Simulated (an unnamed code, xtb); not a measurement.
One start relaxed at several levels (xtb for GFN2-xTB, else the unnamed code in def2-TZVP; correlated levels with the program's default frozen cores; the unnamed code runs restricted): SiHF3, start shape: tetrahedral.

```xyz
5

Si     0.0160     0.0340     0.0358
H      0.4544     0.9633     1.0139
F     -0.2403     0.8316    -1.4184
F     -1.4163    -0.6784     0.5432
F      1.1861    -1.1505    -0.1746
```
Charge 0, spin multiplicity 1.

MP2 started from a stationary point reached with PBE0-D3(BJ)/def2-TZVP. Bonds are judged by distance (1.2 times the sum of covalent radii, 1.32 for bridging hydrogen, 1.5 where pieces are held stiffly; atoms across a flat four-ring of two O, N, S or halogen bridges, and doubly bridged s-block atoms, are not joined).

```
level        first stationary point  lowering from it (kcal/mol)          final structure  point group  F–Si bonds (Å)  Si–H bonds (Å)  lowest mode (cm⁻¹)  rough cost (core-s, shared machine)
-----------  ----------------------  ---------------------------  -----------------------  -----------  --------------  --------------  ------------------  -----------------------------------
GFN2-xTB                    minimum                          0.0  same bonds, tetrahedral          C3v           1.580           1.428                 212                                    -
PBE0-D3(BJ)                 minimum                          0.0  same bonds, tetrahedral          C3v           1.573           1.461                 299                                   50
MP2                         minimum                          0.0  same bonds, tetrahedral          C3v             ___             ___                 ___       200 (from a pre-relaxed start)
```

Task: Estimate the withheld MP2 entries.

Result: 
- MP2, F–Si bonds (Å): 1.577
- MP2, Si–H bonds (Å): 1.454
- MP2, lowest mode (cm⁻¹): 303
